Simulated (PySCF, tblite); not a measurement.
Compound: CH10N2OSi2.
Structure used (GFN2-xTB), in Å, numbered top down from 1:
```
atom  x, y, z in Å
C1     2.034    0.942    0.001
O2     1.730   -0.295   -0.560
Si3    0.326   -1.113   -0.442
N4     0.147   -1.638    1.204
Si5   -1.541    0.125   -0.932
N6    -1.744    1.327    0.296
H7     3.018    1.246   -0.359
H8     1.295    1.694   -0.288
H9     2.056    0.880    1.093
H10    0.697   -2.165   -1.394
H11   -0.671   -2.167    1.460
H12    0.955   -2.032    1.664
H13   -1.483    0.930   -2.160
H14   -2.729   -0.745   -1.102
H15   -1.562    1.071    1.253
H16   -2.536    1.949    0.256
```

Method used: CAM-B3LYP/def2-SVPD in PySCF (dipole) on a GFN2-xTB geometry, gas phase.

Masses are those of the commonest isotopes; rigid-rotor values at the optimised geometry. The values belong to one conformer with, in the numbering `[CH3:1][O:2][Si@@H:3]([NH2:4])[SiH2:5][NH2:6]`, C1–O2–Si3–N4 -68°, O2–Si3–N4–H 180° and -44°, O2–Si3–Si5–N6 -68°, Si3–Si5–N6–H -40° and -178°.

**Question.** What are A, B and C (MHz)?

**Answer.** Ia = 182.32, Ib = 321.08, Ic = 379.71 u·Å²; 505379 MHz·u·Å²/I gives A = 2772, B = 1574, C = 1331 MHz.

**Question.** Classify the top.

**Answer.** An asymmetric top; Ray's κ = -0.663.

**Question.** What does the inertial defect say?

**Answer.** Not planar: Δ = Ic − Ia − Ib = -123.70 u·Å². For a rigid frame Δ = −2 Σ m c², so Σ m c² = 61.85 u·Å² lies off the ab plane: 15.67 from hydrogen and 46.18 from heavier atoms. The atom farthest from that plane is 1.79 Å away.

**Question.** Where do the levels up to J = 4 lie, in MHz?

**Answer.** Above 0(0,0):
J = 1: 1(0,1) 2905, 1(1,1) 4103, 1(1,0) 4346
J = 2: 2(0,2) 8681, 2(1,2) 9670, 2(1,1) 10399, 2(2,1) 13993, 2(2,0) 14026
J = 3: 3(0,3) 17267, 3(1,3) 18000, 3(1,2) 19456, 3(2,2) 22707, 3(2,1) 22870, 3(3,1) 29324, 3(3,0) 29327
J = 4: 4(0,4) 28585, 4(1,4) 29075, 4(1,3) 31485, 4(2,3) 34301, 4(2,2) 34765, 4(3,2) 41003, 4(3,1) 41023, 4(4,1) 50187, 4(4,0) 50187
Those of J = 1 are B + C, A + C and A + B.

**Question.** Which types of transition are allowed, and where do some lines up to J = 4 fall?

**Answer.** The dipole components are |μa| = 0.65 D, |μb| = 0.79 D, |μc| = 1.98 D. The squared components, which scale the intensities, stand as 0.11 : 0.16 : 1.00 (a : b : c). Some lines, for components of 0.1 D or more:

```csv
type,branch,"J(Ka,Kc)",MHz,lower level (cm⁻¹)
a,Q,"4(2,2) ← 4(2,3)",464,1.144
a,Q,"2(1,1) ← 2(1,2)",729,0.323
c,Q,"1(1,1) ← 1(0,1)",1198,0.097
b,Q,"3(1,2) ← 3(0,3)",2189,0.576
a,Q,"4(1,3) ← 4(1,4)",2410,0.970
b,Q,"4(1,3) ← 4(0,4)",2900,0.953
c,Q,"3(2,2) ← 3(1,2)",3252,0.649
c,Q,"2(2,1) ← 2(1,1)",3594,0.347
b,R,"1(1,1) ← 0(0,0)",4103,0.000
b,Q,"4(2,3) ← 4(1,4)",5226,0.970
a,R,"2(1,2) ← 1(1,1)",5567,0.137
a,R,"2(1,1) ← 1(1,0)",6053,0.145
b,Q,"4(3,1) ← 4(2,2)",6258,1.160
b,R,"2(1,2) ← 1(0,1)",6765,0.097
a,R,"3(1,2) ← 2(1,1)",9057,0.347
b,R,"4(0,4) ← 3(1,3)",10585,0.600
a,R,"4(1,4) ← 3(1,3)",11075,0.600
a,R,"4(3,2) ← 3(3,1)",11679,0.978
a,R,"4(3,1) ← 3(3,0)",11696,0.978
b,R,"4(1,4) ← 3(0,3)",11808,0.576
a,R,"4(2,2) ← 3(2,1)",11895,0.763
c,R,"3(2,2) ← 2(1,2)",13038,0.323
b,R,"3(2,1) ← 2(1,2)",13200,0.323
b,R,"4(2,2) ← 3(1,3)",16765,0.600
b,R,"4(3,2) ← 3(2,1)",18133,0.763
c,R,"4(3,2) ← 3(2,2)",18295,0.757
```

**Question.** Estimate the classical rotational partition function at 25 K, 50 K and 500 K.

**Answer.** Point group C1, symmetry number σ = 1; q = (√π/σ)·√((kT/h)³/(ABC)), k/h = 20836.6 MHz/K: 8740 at 25 K, 24700 at 50 K, 782000 at 500 K.

Its GFN2-xTB frequencies are all real (lowest 28 cm⁻¹). Zero-point vibration and centrifugal distortion are left out. A rigid rotor knows nothing of inversion at nitrogen or internal rotation, which can split or shift real lines. Quadrupole hyperfine structure (14N) is left out.

Time: 32 s of wall time; peak memory 0.97 GiB. Hardware: Arm Neoverse V2, one thread, no GPU, on a shared host. This is the CAM-B3LYP/def2-SVPD job that gave the dipole, with the excitations it also computed.
